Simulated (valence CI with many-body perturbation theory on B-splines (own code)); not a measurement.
Results of a calculation; reference values are marked as such.
## Ra37+: what the settings do

Method: valence CI with perturbative core correlation (CI+MBPT): five valence electrons over a frozen Dirac-Fock core [Kr] 4d10, a basis of 5 s, 5 p, 5 d, 5 f, 2 g functions for each j, with the one-electron correlation potential Σ1, the two-electron term Σ2, the three-electron term Σ3, Breit, model QED; selected CI, second order for the rest (own B-spline code, finite nucleus).

No measured spectrum was set against this ion. As an estimate, large intervals hold to a few tenths of a per cent, small ones and those within an open d or f shell to about a per cent. Among the levels kept, up to 310 cm⁻¹ of a level comes from second order outside the variational space, and about a tenth of that is noise between levels of different J, which matters for small intervals. Only levels of the ground parity were solved; by the run's estimate the other parity begins above the list, which can be wrong where configurations are misplaced.

The reference run has the lowest level (4f5/2^5) J=5/2 and an ionisation energy of 1592.18 eV. Its largest variational space holds 10000 state functions.

Levels are named by their leading jj configuration (3d3/2^4 stands for four electrons in 3d with j = 3/2), which in mixed levels can hold well under half, so a name can repeat and another be missing. Letters in brackets count levels of one name in rising energy.

Changed runs:
A. scale of Σ1 1 → 0
B. scale of Σ1 1 → 0; scale of Σ2 1 → 0; three-electron term on → off
C. lowest core n in screening and Σ2 2 → 1; orbitals per symmetry with explicit Σ2 and valence Breit (the others get mean screening factors) 5 → 4
D. Davidson iteration limit 60 → 1 (bad on purpose)

Excitation energies of the reference run in cm⁻¹, and shifts in cm⁻¹:

```csv
Level,Reference,A,B,C,D
(4f5/2^4 4f7/2) J=7/2 [a],55108,-882,-3493,-5.4,+152
(4f5/2^4 4f7/2) J=5/2,66961,-848,-2542,-4.6,+121
(4f5/2^4 4f7/2) J=3/2 [a],72365,-886,-2780,-6.7,-167
(4f5/2^4 4f7/2) J=1/2,80889,-993,-2639,-11,-535
(4f5/2^4 4f7/2) J=9/2 [a],86252,-1157,-3975,+5.8,+397
(4f5/2^4 4f7/2) J=15/2,95414,-889,-2268,+75,+84
(4f5/2^4 4f7/2) J=11/2 [a],100596,-1129,-3227,+27,+375
(4f5/2^4 4f7/2) J=7/2 [b],104355,-1245,-3507,-0.4,+358
(4f5/2^4 4f7/2) J=13/2,106802,-1077,-2453,+48,+543
(4f5/2^4 4f7/2) J=9/2 [b],123681,-1277,-2732,+16,+638
(4f5/2^3 4f7/2^2) J=5/2 [a],137053,-1469,-3616,-2.0,+306
(4f5/2^4 4f7/2) J=11/2 [b],142435,-1439,-3285,+23,+660
Ionisation energy (eV),1592.18,-3.72,-16.99,+0.021,-0.06
```

Run D: The Davidson iterations stopped at their limit.

Run times: 5 timed runs behind this (1 unconverged or failed) lasted 2.9 to 4.7 min of wall time each (median 3.6 min), on one thread of Arm Neoverse N1. The hosts were shared, so the times are rough.
